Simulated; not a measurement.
Valence configurations of Bk IV (all share [Rn]). Calculated with a radial shooting solver on a logarithmic mesh with Libxc functionals: Dirac Kohn-Sham, PBE, spin-unpolarised, spherical densities, point nucleus; open shells fill j = l - 1/2 first. Energies are relative to 5f8; eigenvalues in eV.

| valence | E (eV) | e(5f5/2) | e(5f7/2) | e(6d3/2) | e(7p1/2) | e(7s1/2) |
|---|---|---|---|---|---|---|
| 5f8 | 0.000 | -32.123 | -30.557 | - | - | - |
| 5f7 7p1 | 14.459 | -39.348 | -37.682 | - | -20.639 | - |
| 5f7 7s1 | 9.078 | -38.437 | -36.773 | - | - | -25.504 |
| 5f7.5 7p0.5 | 6.593 | -35.689 | -34.072 | - | -19.639 | - |
| 5f7 6d1 | 8.055 | -36.300 | -34.646 | -25.294 | - | - |
| 5f6 6d2 | 18.769 | -40.635 | - | -26.791 | - | - |
| 5f4 6d4 | 52.671 | -49.864 | - | -29.718 | - | - |
| 5f6 7s1 7p1 | 28.426 | -46.011 | - | - | -22.120 | -27.898 |
| 5f6 7s2 | 22.663 | -45.124 | - | - | - | -27.400 |
| 5f5.5 7s2 7p0.5 | 35.143 | -49.076 | - | - | -22.608 | -28.567 |

NIST lists [Rn] 5f8 as the ground configuration; this level of theory agrees among the configurations tried. The energies are those of spherical spin-averaged densities, not of single terms.

Cost: 10 timed runs behind this needed 0.29 to 0.31 s of wall time each (median 0.3 s), on one thread (processor not recorded).
